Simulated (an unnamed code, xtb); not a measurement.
Relaxing a trial structure of CH2ClF3Ge

The starting geometry of this gas-phase singlet has its atoms placed at random.

```json
{"atom": "C", "x (Å)": "0.2982", "y (Å)": "-0.0477", "z (Å)": "0.5730"}
{"atom": "Cl", "x (Å)": "2.1208", "y (Å)": "-0.2977", "z (Å)": "-0.4131"}
{"atom": "F", "x (Å)": "0.3523", "y (Å)": "1.4232", "z (Å)": "-0.5302"}
{"atom": "F", "x (Å)": "-1.4875", "y (Å)": "-0.1228", "z (Å)": "-0.0462"}
{"atom": "F", "x (Å)": "-0.2028", "y (Å)": "0.9276", "z (Å)": "-2.0384"}
{"atom": "Ge", "x (Å)": "-0.2640", "y (Å)": "-1.2649", "z (Å)": "-1.6586"}
{"atom": "H", "x (Å)": "0.5092", "y (Å)": "-0.1109", "z (Å)": "-0.6038"}
{"atom": "H", "x (Å)": "-2.2953", "y (Å)": "-0.6972", "z (Å)": "-0.1618"}
```

Problem. Guess where an optimisation with r2SCAN-D4/def2-SVP ends from this start.

Solution. It loosens into CHClF2Ge + FH, which stay close as a complex. Distances that change by over a tenth: Ge6–H7 (1.74 → 1.97 Å). Contacts that open: Cl2–H7 (1.63 → 2.47 Å). Contacts that close: C1–F3 (1.84 → 1.31 Å), Cl2–Ge6 (2.86 → 2.37 Å), F5–Ge6 (2.23 → 1.75 Å).

The energy falls by 10.61 eV over 19 steps:

| step | E − E(last) (eV) |
| --- | --- |
| 1 | 10.613 |
| 3 | 3.743 |
| 5 | 1.385 |
| 7 | 0.752 |
| 9 | 0.134 |
| 11 | 0.013 |
| 13 | 0.001 |
| 15 | 0.000 |
| 17 | 0.000 |
| 19 | 0.000 |

Final geometry (Å):

```xyz
8

C     1.0314    0.4336    0.5360
Cl    2.3064   -0.4498   -0.9469
F     0.7944    1.6270    0.0546
F    -2.4004   -0.3429   -0.6663
F    -0.1849    0.6353   -2.3656
Ge    0.1000   -0.9435   -1.6644
H     0.1111   -0.2479    0.1760
H    -2.7270   -0.9024   -0.0027
```

From the same start GFN2-xTB ends elsewhere, differing in C1–H8 (1.09 against 4.02 Å here), Cl2–Ge6 (2.87 against 2.37 Å here), F4–Ge6 (1.85 against 2.76 Å here), F4–H8 (2.57 against 0.93 Å here).

From so rough a start the end depends on the optimiser's path, so another program may land elsewhere. No frequencies were run, so the end isn't proven a minimum. Run with the unnamed code, 55 s on 2 threads of Intel(R) Xeon(R) Platinum 8375C CPU @ 2.90GHz (Ice Lake) (shared host).
